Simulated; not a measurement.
Reactions of `BC(C)[SiH2]S`.

Computed with an electronic-structure code on PBE0-D4/def2-TZVP structures; ΔE is electronic, products minus reactants. CCSD(T)/CBS adds triple-zeta CCSD(T) − MP2 to the extrapolated MP2 energy (def2 sets, frozen cores). This one scheme is used for every species. For Ge outer-core shells are correlated without core-valence functions, which leaves a few kJ/mol of doubt a bond. Scalar relativity is left out up to krypton. One conformer a species, not always the lowest.

Order these by ΔE at CCSD(T)/CBS, lowest first. (An estimate is asked.)
A. `BC(C)[SiH2]S` → `CBS[SiH2]C`
B. `BC(C)[SiH2]S` + `N[SiH]1CN1` → `BN[SiH]1CN1` + `CC[SiH2]S`
C. `BC(C)[SiH2]S` + `BC` → `BCC(B)C` + `[SiH3]S`
D. `BC(C)[SiH2]S` + `Cl[CH2][GeH3]` → `B[CH](Cl)[GeH3]` + `CC[SiH2]S`
E. `BC(C)[SiH2]S` + H₂ → `CC[SiH2]S` + BH₃

A (-1.45 eV), B (-1.27 eV), D (-0.08 eV), E (+0.02 eV), C (+0.45 eV).

Largest T1 diagnostic: 0.013, for `BN[SiH]1CN1`.

Wall-clock times of runs on species here: PBE0-D4/def2-TZVP vibrational analysis (9 runs), 0.15 s to 4.5 min each. They ran on 2 to 4 threads of various Arm Neoverse and Intel Xeon processors (where recorded). Some shared hosts; development build.
